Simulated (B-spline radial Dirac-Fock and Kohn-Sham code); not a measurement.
Core-hole lifetimes of Mn³⁺

System: manganese as Mn³⁺, configuration [Ar] 3d4, inside a Watson sphere of charge -3 and radius 2.2 Å (a model of the Madelung potential; inside it an electron's potential energy is raised by 19.6 eV).

These are calculated numbers from an atomic code on a B-spline grid; the model is independent-particle radiative and Coulomb Auger rates from relativistic LDA hole-state orbitals, with Dirac-Fock energies.

Partial widths are in eV. Coster-Kronig decay leaves a hole in the same principal shell; its rates are the weakest part of the model, often 1.5 to 2.5 times too large and more for N holes. Holes without an open Auger channel, or with an unreliable SCF state, are not listed.

| hole | radiative | Auger | Coster-Kronig | total | fluorescence yield | lifetime (fs) |
| --- | --- | --- | --- | --- | --- | --- |
| 1s | 0.347 | 0.750 | 0 | 1.10 | 0.317 | 0.600 |
| 2s | 0.00248 | 0.274 | 4.87 | 5.14 | 0.000483 | 0.128 |
| 2p1/2 | 0.00140 | 0.363 | 0 | 0.364 | 0.00384 | 1.81 |
| 2p3/2 | 0.00139 | 0.369 | 0 | 0.370 | 0.00376 | 1.78 |
| 3s | 2.74e-05 | 0 | 0.0471 | 0.0471 | 0.000582 | 14.0 |
| 3p1/2 | 2.15e-05 | 0 | 0.407 | 0.407 | ? | ? |
| 3p3/2 | 2.04e-05 | 0 | 0.329 | 0.329 | 6.21e-05 | 2.00 |

Question: What are the fluorescence yield and the lifetime of the 3p1/2 hole?

Answer: The yield is the radiative width over the total, 5.29e-05, and the lifetime is ħ/Γ = 1.62 fs.
